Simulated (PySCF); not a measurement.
Cl₂H₅NSi₂, SMILES Cl[SiH2]N[SiH2]Cl. Heavy atoms are numbered as in [SiH2:1]([Cl:2])[NH:3][SiH2:4][Cl:5]. Hydrogens are named by the atom that carries them.

Geometry optimised at PBE0-D3(BJ)/def2-SVP. One conformer was computed; it need not be the lowest.

Level of theory: CAM-B3LYP/def2-TZVP in PySCF.

ESP charges are fitted to the potential on shells at 1.4 to 2.0 van der Waals radii. Atomic charges (e), one atom of each kind:

```json
[
 {"atom": "Si1 (SiH2)", "ESP fit": "0.21", "meta-Löwdin": "0.81", "IAO": "0.97"},
 {"atom": "Cl2", "ESP fit": "-0.15", "meta-Löwdin": "-0.32", "IAO": "___"},
 {"atom": "N3 (NH)", "ESP fit": "-0.47", "meta-Löwdin": "-0.81", "IAO": "___"},
 {"atom": "H on Si1", "ESP fit": "-0.01", "meta-Löwdin": "-0.11", "IAO": "___"},
 {"atom": "H on N3", "ESP fit": "0.35", "meta-Löwdin": "0.25", "IAO": "0.28"}
]
```

Problem. Some entries are withheld; supply them. (The exact figures need the calculation; the answer reports its results.)

Solution. 
- Cl2, IAO: -0.35
- N3 (NH), IAO: -0.96
- H on Si1, IAO: -0.14

Problem. Give the Mayer and Wiberg (Löwdin basis) orders of the bonds. (An estimate is asked for; the answer gives what the named calculation found.)

Solution. 
```
bond     Mayer  Wiberg
-------  -----  ------
Si1–Cl2   1.16    1.81
Si1–N3    1.11    1.43
N3–Si4    1.11    1.43
Si4–Cl5   1.16    1.81
```
